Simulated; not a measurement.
Start from `CCS[SiH2]C` and change one atom or group to get `CCSC=S`.

PBE0-D4/def2-TZVP geometries, multiplicity 1. Each molecule was computed in one conformer, which needn't be the lowest.

```
                                          property  `CCS[SiH2]C`
               HOMO–LUMO gap (PBE/def2-TZVPP) / eV          4.90
             HOMO energy (ωB97M-V/def2-TZVPP) / eV         -8.95
              HOMO–LUMO gap (PBE0/def2-TZVPP) / eV          6.96
size of the dipole moment (ωB97M-V/def2-TZVPP) / D          0.85
                 LUMO energy (PBE/def2-TZVPP) / eV         -0.66
               HOMO energy (B3LYP/def2-TZVPP) / eV         -6.52
```

Question: Give the same properties after the change, and the shifts. (Best estimate.)

Answer: Computed: 
```
                                          property  `CCSC=S`  shift
               HOMO–LUMO gap (PBE/def2-TZVPP) / eV      2.37  -2.53
             HOMO energy (ωB97M-V/def2-TZVPP) / eV     -8.62   0.33
              HOMO–LUMO gap (PBE0/def2-TZVPP) / eV      4.40  -2.56
size of the dipole moment (ωB97M-V/def2-TZVPP) / D      4.08   3.23
                 LUMO energy (PBE/def2-TZVPP) / eV     -2.83  -2.17
               HOMO energy (B3LYP/def2-TZVPP) / eV     -6.17   0.35
```

With PBE0 the HOMO rises by 0.33 eV and the LUMO falls by 2.23 eV, so the gap narrows by about 2.56 eV. PBE moves the HOMO by 0.36 eV and ωB97M-V by 0.33 eV. Dipoles are sizes alone; their direction can turn.

B3LYP here is the variant with VWN-RPA as its local correlation; programs differ in this.

Positive LUMOs are unbound, so they and the gaps depend on the basis.

Wall times of runs on species here (11 to 15 atoms): PBE0-D4/def2-TZVPP single point (2 runs), 2.1 to 3.2 s each on 2 to 4 threads, plus one NVIDIA H100 GPU for one of the runs; PBE0-D4/def2-TZVP relaxation (2 runs), 26 to 32 s each on 2 to 4 threads, plus one NVIDIA H100 GPU for one of the runs. They ran on AMD EPYC 7R13 or Arm Neoverse V1. The hosts and some GPUs were shared, so the times are rough. The program was a development build.
